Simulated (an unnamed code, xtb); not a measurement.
One start relaxed at several levels (xtb for GFN2-xTB, else the unnamed code in def2-TZVP with def2 ECPs; the unnamed code runs restricted): SnH(SiH3)3, start shape: tetrahedral.

```xyz
14

Sn     0.2138     0.4533     0.4771
H      0.7333     1.5543     1.6360
Si    -0.1638     1.6280    -1.6646
H      0.1427     3.0666    -1.4997
H      0.7171     1.0528    -2.7055
H     -1.5775     1.4691    -2.0726
Si    -1.8957    -0.5959     1.2245
H     -2.7118    -0.9592     0.0445
H     -1.5912    -1.8147     2.0070
H     -2.6490     0.3570     2.0699
Si     1.9372    -1.2913     0.1673
H      1.8870    -1.7936    -1.2240
H      3.2747    -0.7177     0.4361
H      1.6830    -2.4087     1.1039
```
Charge 0, spin multiplicity 1.

The start has about Cs symmetry, which a relaxation tends to keep; saddle points are then followed down their imaginary modes, and whether a run stops on one can hang on numerical noise. Bonds are judged by distance (1.2 times the sum of covalent radii, 1.32 for bridging hydrogen, 1.5 where pieces are held stiffly; atoms across a flat four-ring of two O, N, S or halogen bridges, and doubly bridged s-block atoms, are not joined).

```json
[
 {"level": "GFN2-xTB", "first stationary point": "probably a shallow saddle point (31i cm⁻¹; another run reaches a lower structure with the same bonds)", "lowering from it (kcal/mol)": "0.1", "final structure": "same bonds, four-coordinate with largest angles of 117° and 117°", "point group": "C1", "Si–Sn bonds (Å)": "2.546 to 2.547", "Si–H bonds (Å)": "1.456 to 1.459", "Sn–H bonds (Å)": "1.708", "lowest mode (cm⁻¹)": "28", "rough cost (core-s, shared machine)": "-"},
 {"level": "PBE", "first stationary point": "first-order saddle, 62i cm⁻¹", "lowering from it (kcal/mol)": "0.4", "final structure": "same bonds, tetrahedral", "point group": "C3v", "Si–Sn bonds (Å)": "2.585", "Si–H bonds (Å)": "1.496 to 1.497", "Sn–H bonds (Å)": "1.729", "lowest mode (cm⁻¹)": "60", "rough cost (core-s, shared machine)": "800"},
 {"level": "PBE0", "first stationary point": "first-order saddle, 65i cm⁻¹", "lowering from it (kcal/mol)": "0.5", "final structure": "same bonds, tetrahedral", "point group": "C3v", "Si–Sn bonds (Å)": "2.568", "Si–H bonds (Å)": "1.487", "Sn–H bonds (Å)": "1.714", "lowest mode (cm⁻¹)": "60", "rough cost (core-s, shared machine)": "2000"}
]
```
